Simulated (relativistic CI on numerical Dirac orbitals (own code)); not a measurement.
The 5f ions of charge 6+

Computed by Dirac-Coulomb-Breit CI, KLI orbitals optimised for each configuration, model QED, valence Slater integrals scaled by 0.85 (own radial code, finite nucleus).

Each species is treated in one configuration, given outside its closed core, with all valence electrons in the open shell. Radial values are for the open shell of highest l, unscaled and averaged over j; ζ includes the Breit term. Labels give the leading LS character, summed over repeated terms.

| Ion | Configuration | Its lowest level | LS weight (%) | F² (cm⁻¹) | F⁴ (cm⁻¹) | ⟨r⟩ (bohr) | ⟨r²⟩ (bohr²) | Next level | E (cm⁻¹) |
| --- | --- | --- | --- | --- | --- | --- | --- | --- | --- |
| Np⁶⁺ | 5f | 2F°_5/2 | 100 |  |  | 1.182 | 1.63 | 2F°_7/2 | 8939.8 |
| Pu⁶⁺ | 5f2 | 3H_4 | 88 | 88420 | 58390 | 1.144 | 1.527 | 3F_2 | 6680.4 |
| Am⁶⁺ | 5f3 | 4I°_9/2 | 81 | 91130 | 60210 | 1.109 | 1.437 | 4I°_11/2 | 8400 |
| Cm⁶⁺ | 5f4 | 5I_4 | 77 | 93780 | 61980 | 1.077 | 1.356 | 5I_5 | 7031 |
| Bk⁶⁺ | 5f5 | 6H°_5/2 | 58 | 96360 | 63700 | 1.048 | 1.284 | 6H°_7/2 | 6259.8 |
| Cf⁶⁺ | 5f6 | ? | ? | ? | ? | ? | ? | ? | ? |
| Es⁶⁺ | 5f7 | 8S°_7/2 | 70 | 101400 | 67040 | 0.9951 | 1.159 | J = 7/2 (mixed) | 20355 |
| Fm⁶⁺ | 5f8 | 7F_6 | 63 | 103800 | 68660 | 0.9712 | 1.104 | J = 4 (mixed) | 5367.2 |
| Md⁶⁺ | 5f9 | 6H°_15/2 | 61 | 106200 | 70250 | 0.9487 | 1.054 | J = 9/2 (mixed) | 8992.3 |
| No⁶⁺ | 5f10 | 5I_8 | 70 | 108600 | 71820 | 0.9276 | 1.008 | J = 5 (mixed) | 13914 |
| Lr⁶⁺ | 5f11 | 4I°_15/2 | 87 | 110900 | 73370 | 0.9077 | 0.9661 | J = 9/2 (mixed) | 11006 |

Problem. Fill in the row of Cf⁶⁺.

Solution. Its lowest level J = 0 (mixed); LS weight (%) 43; F² (cm⁻¹) 98880; F⁴ (cm⁻¹) 65390; ⟨r⟩ (bohr) 1.021; ⟨r²⟩ (bohr²) 1.218; Next level 7F_1; E (cm⁻¹) 5994.1.

Run times: 11 timed runs behind this took 0.16 to 0.22 s of wall time each (median 0.18 s), on one thread (processor not recorded).
